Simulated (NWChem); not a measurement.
Species: GaAsH6O; SMILES of its parts [AsH3].[GaH2][OH]

```xyz
9

Ga    -0.3755     1.2604    -0.0025
H     -1.0752     1.4676     1.3917
H     -1.0531     1.3726    -1.4100
O      1.4317     1.4231    -0.0660
H      1.8313     1.5916     0.7927
As    -0.0100    -1.4649    -0.0022
H      0.9038    -1.9837     1.0874
H      0.8537    -1.9024    -1.1633
H     -0.9447    -2.6609    -0.0188
```
Atoms are numbered in this order, from 1.

Program: NWChem. Pople sets run with spherical d functions. Structure relaxed at the PBE0/def2-SVP level.

### Question
Taking Hartree-Fock/6-311G** as the yardstick, which of these has the fewest basis functions while keeping “highest occupied level (eV)” within 0.1 eV of it: Hartree-Fock/6-31G*; Hartree-Fock/3-21G; Hartree-Fock/STO-3G?

### Answer
Hartree-Fock/6-31G*.
```
level                  basis functions  highest occupied level (eV)
---------------------  ---------------  ---------------------------
Hartree-Fock/STO-3G                 47                        -5.80
Hartree-Fock/3-21G                  65                       -10.69
Hartree-Fock/6-31G*                 90                       -10.81
Hartree-Fock/6-311G**              142                       -10.87
```

The yardstick is one finite set, not the basis-set limit.
